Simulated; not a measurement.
Consider the ligand exchange at the Si–C bond: `BC(C)(F)[SiH3]` + `OC(F)(F)F` → `FC(F)(F)O[SiH3]` + `BC(C)F`.

Isolated molecules relaxed with PBE0-D4/def2-TZVP; ΔE leaves out vibrations. CCSD(T)/CBS is the MP2 limit (def2-TZVPP, def2-QZVPP) plus CCSD(T) − MP2 in def2-TZVPP, frozen cores. Functionals use def2-TZVPP. B3LYP here is the variant with VWN-RPA as its local correlation; programs differ in this. One conformer a species, not always the lowest.

(1) Is it downhill or uphill in electronic energy at CCSD(T)/CBS, and by how much? (An estimate is asked.)

(2) What do these levels give: r2SCAN-D4, B3LYP-D4, r2SCANh, BHLYP, CCSD/def2-SVP, HF/CBS(def2)? (Best estimate.)

(3) What do rigid-rotor, harmonic-oscillator terms from PBE0-D4/def2-TZVP frequencies (298.15 K, 1 bar) make of the CCSD(T)/CBS value? (Estimate.)

Largest T1 diagnostic among the species: 0.013.

Answers

(1) Computed: Downhill: ΔE = -22.3 kcal/mol.

(2) The calculation gave: r2SCAN-D4 -19.6, B3LYP-D4 -22.4, r2SCANh -20.5, BHLYP -27.2, CCSD/def2-SVP -22.1, HF/CBS(def2) -33.6 kcal/mol.

(3) The calculation gave: ΔZPE = +0.3 kcal/mol, ΔH = -22.0 kcal/mol, ΔS = 14 J/(mol·K), ΔG = -22.9 kcal/mol. Modes under 50 cm⁻¹ make the entropy rough.

At CCSD(T), def2-SVP lies +1.6 kcal/mol from the extrapolated value and def2-TZVPP +0.1 kcal/mol. Leaving LDA and LC-ωPBE aside and taking each functional with its dispersion term where it has one, the values, not all of them listed here, spread over 10.2 kcal/mol, from BHLYP-D4 to revPBE-D4. LDA lies +3.2 kcal/mol from PBE without D4.

Wall-clock times of runs on species here (6 to 13 atoms): revPBE-D4/def2-TZVPP single point (4 runs), 0.9 to 1.8 s each; BHLYP-D4/def2-TZVPP single point (4 runs), 1.2 to 2.9 s each; r2SCAN-D4/def2-TZVPP single point (4 runs), 1.8 to 4.7 s each; PBE0-D4/def2-TZVP vibrational analysis (4 runs), 60 s to 2.3 min each. They ran on 2 to 4 threads of various AMD EPYC and Arm Neoverse processors (where recorded). Some hosts were shared, so the times are rough. The program was a development build.
